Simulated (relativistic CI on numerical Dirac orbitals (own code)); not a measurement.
## Level scheme of Th⁸¹⁺

Computed by Dirac-Coulomb-Breit CI, KLI orbitals optimised for each configuration, model QED, unscaled Slater integrals (own radial code, finite nucleus).

Configurations in the expansion (outside the closed core 1s2): 2s2 2p5, 2s 2p6, 2s2 2p4 3s, 2s2 2p4 3p, 2p6 3s, 2s2 2p4 3d, 2p6 3p, 2p6 3d, 2s 2p5 3s, 2s 2p5 3p, 2s 2p5 3d, 2s2 2p4 4s, 2s2 2p4 4p, 2s2 2p4 4d, 2s2 2p4 4f, 2s2 2p3 3s2, 2s2 2p3 3s 3p, 2s2 2p4 5s, 2s2 2p3 3s 3d, 2s2 2p4 5p, 2s2 2p3 3p2, 2s2 2p4 5d, 2s2 2p4 5f, 2s2 2p4 5g, 2s 2p5 4s, 2s2 2p3 3p 3d, 2s 2p5 4p, 2s 2p5 4d, 2s 2p4 3s2, 2s 2p5 4f, 2s2 2p3 3d2, 2s 2p4 3s 3p, 2s 2p4 3s 3d, 2s 2p4 3p2, 2s 2p4 3p 3d, 2s 2p5 5s. Levels of other configurations are missing.

```csv
No.,Configuration,Term,J,E (eV),%,Landé g,jj configuration (%)
41,2s 2p5 3p,2D,3/2,16919.7,59,0.962,2s 2p3/2^3 3p1/2 (100)
42,2s2 2p4 3p,4D°,5/2,17230.7,54,1.388,2p1/2 2p3/2^3 3p3/2 (100)
43,2s2 2p4 3p,2P°,1/2,17236.3,38,1.515,2p1/2 2p3/2^3 3p3/2 (100)
44,2s2 2p4 3p,2D°,3/2,17238.4,54,1.163,2p1/2 2p3/2^3 3p3/2 (100)
45,2s2 2p4 3p,2F°,7/2,17246.2,67,1.192,2p1/2 2p3/2^3 3p3/2 (100)
46,2s2 2p4 3p,2P°,3/2,17256.9,39,1.326,2p1/2 2p3/2^3 3p3/2 (100)
47,2s2 2p4 3p,2D°,5/2,17263.4,69,1.160,2p1/2 2p3/2^3 3p3/2 (100)
48,2s2 2p4 3p,2P°,1/2,17336.8,87,0.588,2p1/2 2p3/2^3 3p3/2 (100)
49,2s2 2p4 3d,4D,1/2,17411.7,81,0.159,2p1/2 2p3/2^3 3d3/2 (100)
50,2s2 2p4 3d,4F,3/2,17425.2,38,0.877,2p1/2 2p3/2^3 3d3/2 (99)
51,2s2 2p4 3d,4F,5/2,17429.7,57,0.994,2p1/2 2p3/2^3 3d3/2 (100)
52,2s2 2p4 3d,2G,7/2,17433.5,60,0.964,2p1/2 2p3/2^3 3d3/2 (100)
53,2s2 2p4 3d,2P,1/2,17458.1,35,1.678,2p1/2 2p3/2^3 3d3/2 (99)
54,2s2 2p4 3d,2F,5/2,17460.0,47,1.040,2p1/2 2p3/2^3 3d3/2 (100)
55,2s2 2p4 3d,2D,3/2,17466.9,36,1.163,2p1/2 2p3/2^3 3d3/2 (99)
56,2s2 2p4 3d,4D,7/2,17638.0,45,1.282,2p1/2 2p3/2^3 3d5/2 (99)
57,2s2 2p4 3d,2P,3/2,17655.8,47,1.287,2p1/2 2p3/2^3 3d5/2 (100)
58,2s2 2p4 3d,2F,5/2,17656.1,46,1.141,2p1/2 2p3/2^3 3d5/2 (100)
59,2s2 2p4 3d,2G,9/2,17657.3,67,1.146,2p1/2 2p3/2^3 3d5/2 (100)
60,2s2 2p4 3d,2D,5/2,17670.9,61,1.219,2p1/2 2p3/2^3 3d5/2 (99)
61,2s2 2p4 3d,2F,7/2,17678.3,73,1.123,2p1/2 2p3/2^3 3d5/2 (100)
62,2s2 2p4 3d,2D,3/2,17707.2,62,0.910,2p1/2 2p3/2^3 3d5/2 (99)
63,2s2 2p4 3d,2P,1/2,17713.3,60,1.199,2p1/2 2p3/2^3 3d5/2 (99)
64,2s 2p5 3p,4D,7/2,17800.9,99,1.384,2s 2p3/2^3 3p3/2 (99)
65,2s 2p5 3p,2P,3/2,17811.4,56,1.433,2s 2p3/2^3 3p3/2 (99)
66,2s 2p5 3p,4P,5/2,17819.2,57,1.389,2s 2p3/2^3 3p3/2 (99)
67,2s 2p5 3p,2P,1/2,17849.1,45,1.243,2s 2p3/2^3 3p3/2 (100)
68,2s 2p5 3p,2D,5/2,17919.7,69,1.243,2s 2p3/2^3 3p3/2 (97)
69,2s 2p5 3p,2P,3/2,17929.9,53,1.235,2s 2p3/2^3 3p3/2 (98)
70,2s 2p5 3p,2S,1/2,17968.7,56,1.755,2s 2p3/2^3 3p3/2 (98)
71,2s 2p5 3d,4P°,1/2,17982.0,86,2.213,2s 2p3/2^3 3d3/2 (100)
72,2s2 2p4 4s,4P,5/2,17984.5,65,1.421,2p3/2^2 4s (97)
73,2s2 2p4 4s,2P,3/2,17988.4,55,1.145,2p3/2^2 4s (98)
74,2s 2p5 3d,2F°,7/2,17992.1,49,1.161,2s 2p3/2^3 3d3/2 (100)
75,2s 2p5 3d,4P°,3/2,17992.7,47,1.355,2s 2p3/2^3 3d3/2 (98)
76,2s 2p5 3d,4D°,5/2,17999.5,42,1.196,2s 2p3/2^3 3d3/2 (98)
77,2s2 2p4 4p,2D°,5/2,18058.7,35,1.143,2p3/2^2 4p1/2 (95)
78,2s2 2p4 4p,4P°,3/2,18060.2,30,1.406,2p3/2^2 4p1/2 (99)
79,2s2 2p4 4s,2S,1/2,18070.1,65,1.982,2p3/2^2 4s (98)
80,2s 2p5 3d,2P°,1/2,18102.4,68,0.521,2s 2p3/2^3 3d3/2 (94)
81,2s 2p5 3d,2F°,5/2,18106.6,63,0.942,2s 2p3/2^3 3d3/2 (96)
82,2s 2p5 3d,2D°,3/2,18113.7,56,0.879,2s 2p3/2^3 3d3/2 (98)
83,2s2 2p4 4p,2P°,1/2,18146.4,70,0.643,2p3/2^2 4p1/2 (94)
84,2s 2p5 3d,4F°,9/2,18200.8,100,1.295,2s 2p3/2^3 3d5/2 (100)
85,2s 2p5 3d,2D°,5/2,18226.9,47,1.281,2s 2p3/2^3 3d5/2 (99)
86,2s 2p5 3d,4D°,7/2,18227.5,59,1.282,2s 2p3/2^3 3d5/2 (100)
87,2s 2p5 3d,2D°,3/2,18248.4,44,1.125,2s 2p3/2^3 3d5/2 (98)
88,2s 2p5 3d,2P°,1/2,18278.1,79,0.751,2s 2p3/2^3 3d5/2 (99)
89,2s 2p5 3d,2F°,7/2,18329.6,71,1.164,2s 2p3/2^3 3d5/2 (99)
90,2s 2p5 3d,2D°,5/2,18341.0,60,1.150,2s 2p3/2^3 3d5/2 (100)
91,2s 2p5 3d,2P°,3/2,18356.5,66,1.240,2s 2p3/2^3 3d5/2 (99)
92,2s2 2p4 4p,4D°,7/2,18471.2,67,1.299,2p3/2^2 4p3/2 (100)
93,2s2 2p4 4p,2D°,5/2,18471.4,52,1.296,2p3/2^2 4p3/2 (100)
94,2s2 2p4 4p,2P°,1/2,18471.9,51,1.243,2p3/2^2 4p3/2 (100)
95,2s2 2p4 4p,2P°,3/2,18495.2,52,1.289,2p3/2^2 4p3/2 (100)
96,2s2 2p4 4d,2F,7/2,18542.0,39,1.072,2p3/2^2 4d3/2 (100)
97,2s2 2p4 4d,4D,3/2,18542.7,29,1.178,2p3/2^2 4d3/2 (100)
98,2s2 2p4 4d,4D,5/2,18542.8,31,1.114,2p3/2^2 4d3/2 (100)
99,2s2 2p4 4d,4P,1/2,18544.5,53,1.725,2p3/2^2 4d3/2 (100)
100,2s2 2p4 4p,2P°,3/2,18560.6,68,1.321,2p3/2^2 4p3/2 (100)
101,2s2 2p4 4d,2D,3/2,18626.5,73,0.806,2p3/2^2 4d3/2 (97)
102,2s2 2p4 4d,4F,9/2,18636.7,67,1.230,2p3/2^2 4d5/2 (100)
103,2s2 2p4 4d,2F,7/2,18636.8,50,1.226,2p3/2^2 4d5/2 (100)
104,2s2 2p4 4d,2P,1/2,18643.7,65,1.117,2p3/2^2 4d5/2 (100)
105,2s2 2p4 4d,2D,5/2,18654.8,54,1.205,2p3/2^2 4d5/2 (100)
106,2s2 2p4 4d,2P,3/2,18655.5,49,1.187,2p3/2^2 4d5/2 (97)
107,2s2 2p4 4f,2G°,9/2,18675.4,40,1.040,2p3/2^2 4f5/2 (100)
108,2s2 2p4 4f,2G°,7/2,18676.8,35,1.028,2p3/2^2 4f5/2 (100)
109,2s2 2p4 4f,2F°,5/2,18677.8,36,0.995,2p3/2^2 4f5/2 (100)
110,2s2 2p4 4f,4D°,3/2,18678.9,43,0.899,2p3/2^2 4f5/2 (100)
```

Energies count from the lowest computed level; ° marks odd parity. Filled j subshells are mostly left out of the jj labels.

The mean weight of the leading LS term, summed over parents, in these 70 levels is 56 %, and that of the leading jj configuration (from the same eigenvectors) 99 %, so jj coupling describes them better and the LS labels are nominal.

At this charge energies of transitions that change n are usually good to better than 1 %, and those within a shell (Δn = 0) to a few per cent.

LS names give the leading component of a level, which can be under half, so a name can repeat, a term be missing and a line seem to break the LS rules.

Timing: the calculation behind this took 2.5 s of wall time on one thread (processor not recorded).
